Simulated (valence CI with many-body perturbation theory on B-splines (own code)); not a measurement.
Ra²²⁺: what each term of the Hamiltonian does

Computed by valence CI with perturbative core correlation (CI+MBPT): six valence electrons over a frozen Dirac-Fock core [Kr] 4d10 4f14, radial functions for each j: 9 s, 9 p, 8 d, 6 f, 3 g, 1 h, with the one-electron correlation potential Σ1, the two-electron term Σ2, the three-electron term Σ3, Breit, model QED; selected CI, second order for the rest, scaled by the run's own slope (own B-spline code, finite nucleus).

No measured spectrum was set against this ion. As an estimate, levels hold to about 250 cm⁻¹ or 0.2 % of their energy and the worst to 1 %, as in measured heavy ions of charge 2 to 7; those with d or f electrons hold less well. Among the levels kept, up to 270 cm⁻¹ of a level comes from second order outside the variational space, and about a tenth of that is noise between levels of different J, which matters for small intervals. The list stops below the first excitations out of the core.

Each rung adds one term. CI alone is the Dirac-Coulomb CI over the frozen core; QED comes last and gives the full result, which names the levels. Energies are above (5s^2 5p1/2^2 5p3/2^2) J=2 on the same rung, in cm⁻¹.

Levels are named by their leading jj configuration (3d3/2^4 stands for four electrons in 3d with j = 3/2), which in mixed levels can hold well under half, so a name can repeat and another be missing.

| Level | CI alone |
| --- | --- |
| (5s^2 5p1/2^2 5p3/2^2) J=0 | 40586 |
| (5s^2 5p1/2 5p3/2^3) J=1 | 376609 |
| (5s^2 5p1/2 5p3/2^3) J=2 | 397416 |
| (5s^2 5p1/2^2 5p3/2 5d3/2) J=2 | 714739 |
| (5s^2 5p1/2^2 5p3/2 5d3/2) J=1 | 725462 |
| (5s^2 5p1/2^2 5p3/2 5d3/2) J=0 | 727560 |
| (5s^2 5p1/2^2 5p3/2 5d3/2) J=3 | 731066 |
| (5s^2 5p1/2^2 5p3/2 5d5/2) J=2 | 783781 |
| (5s^2 5p1/2^2 5p3/2 5d5/2) J=4 | 790734 |
| (5s^2 5p3/2^4) J=0 | 791042 |

(1) What do these energies become with core correlation, Breit and QED?

(2) How does the ionisation energy move along the ladder, and which term matters most?

Answers

(1) (5s^2 5p1/2^2 5p3/2^2) J=0 39209 (-1378); (5s^2 5p1/2 5p3/2^3) J=1 381752 (+5143); (5s^2 5p1/2 5p3/2^3) J=2 401679 (+4263); (5s^2 5p1/2^2 5p3/2 5d3/2) J=2 718370 (+3630); (5s^2 5p1/2^2 5p3/2 5d3/2) J=1 728745 (+3283); (5s^2 5p1/2^2 5p3/2 5d3/2) J=0 730516 (+2956); (5s^2 5p1/2^2 5p3/2 5d3/2) J=3 734280 (+3214); (5s^2 5p1/2^2 5p3/2 5d5/2) J=2 788987 (+5206); (5s^2 5p1/2^2 5p3/2 5d5/2) J=4 794201 (+3467); (5s^2 5p3/2^4) J=0 799868 (+8826).

(2) CI alone 609.30, + Σ1 611.34, + Σ2 612.21, + Σ3 611.97, + Breit 611.53, + QED 611.48 eV. The largest step is Σ1, 2.04 eV. NIST lists 630 ± 30 eV (theoretical).

Time and hardware: the run behind this took 7.7 min (wall time) on one thread of Intel Xeon at 2.3 GHz. The host was shared with other jobs.
